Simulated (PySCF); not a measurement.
An unknown gives this computed stick spectrum. Theory: TDDFT CAM-B3LYP/def2-SVPD, vertical, gas phase, core orbitals frozen in the response (PySCF 2.14.0, density-fitted response routines). Geometries: PBE0-D3(BJ)/def2-SVP, one conformer each.

| state | E (eV) | f | main configurations (H = HOMO, L = LUMO) |
| --- | --- | --- | --- |
| S1 | 7.48 | 0.0004 | H→L (83%) |
| S2 | 7.72 | 0.0066 | H→L+1 (76%) |
| S3 | 8.08 | 0.012 | H-2→L (36%), H→L+2 (15%), H-1→L (14%) |
| S4 | 8.22 | 0.062 | H→L+2 (44%), H-1→L (12%), H→L+3 (12%) |
| S5 | 8.52 | 0.0061 | H-1→L (51%), H-2→L (16%) |
| S6 | 8.56 | 0.013 | H→L+4 (20%), H→L+2 (16%), H→L+5 (14%) |

Orbital energies (eV): HOMO-3 -11.17, HOMO-2 -10.37, HOMO-1 -10.19, HOMO -9.32, LUMO 1.04, LUMO+1 1.47, LUMO+2 1.73.

Question: Which candidate is it?
A. `CCO[Si@@H](C)O`
B. `N#CC#CC=O`
C. `C=CC(=O)OC`

Answer: A. Its S1, at 7.48 eV, is the highest among the candidates; the nearest of the others has S1 at 5.14 eV. S1 is HOMO→LUMO (83%). Löwdin shares by element: HOMO oxygen 44% or more, carbon 21% or more, silicon 11% (atoms not listed hold the other 25%); LUMO oxygen 32%, silicon 29%, hydrogen 14% or more (atoms not listed hold the other 25%). At the same level the other candidates give, for their lowest levels:
- `N#CC#CC=O`: 3.68 eV (f 0.000); 4.25 eV (f 0.000); 4.90 eV (f 0.065); 5.39 eV (f 0.000); 6.49 eV (f 0.003); T1 3.08 eV; HOMO -10.51, LUMO -2.39 eV
- `C=CC(=O)OC`: 5.14 eV (f 0.000); 6.47 eV (f 0.328); 7.06 eV (f 0.146); 7.56 eV (f 0.001); 8.05 eV (f 0.044); T1 3.85 eV; HOMO -9.65, LUMO -0.31 eV

The values belong to the conformer `[CH3:1][CH2:2][O:3][Si@@H:4]([CH3:5])[OH:6]`: C1–C2–O3–Si4 173°, C2–O3–Si4–C5 73°, H–O6–Si4–O3 52°.
Triplets come from the Tamm–Dancoff approximation.

Run times: 3 timed runs behind this (TDDFT CAM-B3LYP/def2-SVPD; inputs of 7 to 16 atoms) needed 37 s to 2.4 min of wall time each, on one thread of Arm Neoverse V1 (where recorded). Some hosts were shared, so the times are rough.
